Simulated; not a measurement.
Charge is removed step by step from the 1s1/2 level of Cf19+, starting from [Xe] 4f14 5d10 6s1. Calculated with a radial shooting solver on a logarithmic mesh with Libxc functionals: Dirac Kohn-Sham, LDA (Slater exchange, Perdew-Wang correlation), spin-unpolarised, spherical densities, point nucleus.

removed (e)  E - E(0) (eV)  eigenvalue (eV)  E minus straight line (eV)
0                    0.000          -135765                       0.000
0.1                13585.2          -135940                     -78.341
0.2                  27188          -136115                    -139.182
0.3                  40808          -136289                    -182.550
0.4                  54446          -136464                    -208.477
0.5                  68101          -136637                    -216.997
0.6                  81773          -136811                    -208.149
0.7                  95463          -136984                    -181.975
0.8                 109170          -137157                    -138.522
0.9                 122894          -137328                     -77.844
1                   136636          -137500                       0.000

Removing the whole electron costs 136636 eV by Delta-SCF, against 135765 eV from minus the eigenvalue at the starting occupation. Slater's transition state (half an electron removed) gives 136637 eV. Integrating minus the eigenvalue over the occupation (Janak's theorem) gives 136636 eV. The mean slope of the eigenvalue, de/dn, is 1740 eV per electron.

Timing: 11 timed runs behind this took 0.22 to 0.23 s of wall time each (median 0.23 s), on one thread (processor not recorded).
